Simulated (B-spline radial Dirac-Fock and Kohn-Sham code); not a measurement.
In the model described below, an N4 (4d3/2) vacancy in Cf⁺, configuration [Rn] 5f10 7s1, lives for 0.096 fs, which corresponds to a natural width of 6.88 eV. Out of 1000 such holes, about 0.93 decay by emitting a photon, 879 by a Coster-Kronig transition that moves the hole within the N shell, and the rest by ordinary Auger emission. The strongest X-ray line is N4-N6 at 457.8 eV, with 55 % of the radiative rate. The strongest electron group is N4-N7O4 near 301 eV, with 13 % of the non-radiative rate. The Coster-Kronig yields by final subshell (the deeper hole where both stay in the shell) are N5 0.016, N6 0.686, N7 0.177. Independent-particle models tend to overestimate Coster-Kronig rates.

These are calculated numbers from a radial atomic solver; the model is independent-particle radiative and Coulomb Auger rates from relativistic LDA hole-state orbitals, with Dirac-Fock energies.
